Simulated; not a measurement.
CH₄FInO₂, SMILES `C[O][In]([OH])[F]`, 9 atoms. Total charge 0; spin multiplicity 1. Correlated methods include outer-core shells of In, which these sets cover unevenly. In: def2 effective core potential. All runs use 4 threads of an Arm Neoverse V1 on a shared host. Correlated methods freeze the cores.

How many basis functions does each run have, and how long does it take? RKS ωB97M-V/def2-TZVPP energy and forces; RHF-CCSD(T)/def2-SVP energy; RKS PBE0-D4/def2-TZVP frequencies; RKS PBE0-D4/def2-SVP energy; RKS ωB97X-V/def2-TZVPP energy; RKS HSE06 (plane-wave form)-D4/def2-TZVPP energy; RKS BLYP-D4/def2-TZVPP energy; RKS ωB97M-V/def2-SVP energy; direct RPA on PBE orbitals/def2-TZVPP energy; RKS PBE0-D4/def2-QZVPP energy; RHF-MP2/def2-QZVPP energy; RKS PBE0-D4/def2-TZVP relaxation (9 steps). (Estimate.)

Computed: Other jobs shared the machine, so times are rough.

```
                                    level                   job  functions  wall time  peak host memory (GiB)
                     RKS PBE0-D4/def2-SVP                energy        102      1.2 s                    0.21
                   RKS BLYP-D4/def2-TZVPP                energy        230      2.1 s                    0.27
RKS HSE06 (plane-wave form)-D4/def2-TZVPP                energy        230      3.4 s                    0.56
                     RKS ωB97M-V/def2-SVP                energy        102      5.5 s                    0.32
    direct RPA on PBE orbitals/def2-TZVPP                energy        230        7 s                    0.58
                   RKS PBE0-D4/def2-QZVPP                energy        430      7.5 s                     1.3
                   RKS ωB97X-V/def2-TZVPP                energy        230        8 s                    0.66
                     RHF-CCSD(T)/def2-SVP                energy        102      9.5 s                    0.53
                   RKS ωB97M-V/def2-TZVPP     energy and forces        230       11 s                    0.76
                       RHF-MP2/def2-QZVPP                energy        430       18 s                     2.1
                    RKS PBE0-D4/def2-TZVP  relaxation (9 steps)        198       34 s                    0.49
                    RKS PBE0-D4/def2-TZVP           frequencies        198    2.3 min                    0.53
```
